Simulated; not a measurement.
Program: an electronic-structure code. Geometries: PBE0-D4/def2-TZVP. ΔE: electronic, gas phase. CCSD(T)/CBS adds triple-zeta CCSD(T) − MP2 to the extrapolated MP2 energy (def2 sets, frozen cores). Functionals use def2-TZVPP. Elements past krypton have def2 core potentials. For Cd outer-core shells are correlated without core-valence functions, which leaves a few kJ/mol of doubt a bond. Scalar relativity is left out up to krypton. One conformer a species, not always the lowest.

Reaction (redistribution): `C[N](C)[Cd][OH]` + `CS[CH2][ZnH]` → `C[S][Cd][N](C)C` + `O[CH2][ZnH]`

Is it downhill or uphill in electronic energy at CCSD(T)/CBS, and by how much? (Estimate.)

The calculation gave: Uphill: ΔE = +8.2 kJ/mol.

What do these levels give: ωB97X-V, PBE, RPA@PBE/def2-TZVPP, HF/def2-SVP, HF/def2-QZVPP, MP2/def2-QZVPP? (An estimate is asked.)

The program gave: ωB97X-V 2.5, PBE 0.4, RPA@PBE/def2-TZVPP 8.0, HF/def2-SVP -30.8, HF/def2-QZVPP -13.3, MP2/def2-QZVPP 14.7 kJ/mol.

What do rigid-rotor, harmonic-oscillator terms from PBE0-D4/def2-TZVP frequencies (298.15 K, 1 bar) make of the CCSD(T)/CBS value? (An estimate is asked.)

Computed: ΔZPE = +4.3 kJ/mol, ΔH = +13.3 kJ/mol, ΔS = 8 J/(mol·K), ΔG = +10.8 kJ/mol. Modes under 50 cm⁻¹ make the entropy rough.

Largest T1 diagnostic among the species: 0.015.

Leaving LDA and LC-ωPBE aside and taking each functional with its dispersion term where it has one, the values, not all of them listed here, spread over 12.0 kJ/mol, from BHLYP-D4 to B97M-V. From r2SCAN to r2SCAN0 (25 % exact exchange), in def2-TZVPP and without D4, ΔE moves by −5.2 kJ/mol.

Wall-clock times of runs on species here (7 to 15 atoms): LC-wPBE/def2-TZVPP single point (4 runs), 1.8 to 4.3 s each on 2 to 4 threads, plus one NVIDIA H100 GPU for one of the runs; CCSD(T)/def2-TZVPP single point (2 runs), 16 s to 10 min each on 2 to 4 threads, plus one NVIDIA H100 GPU for one of the runs. They ran on Arm Neoverse V1 or Arm Neoverse V2 (where recorded). Some hosts and some GPUs were shared, and the program was a development build.
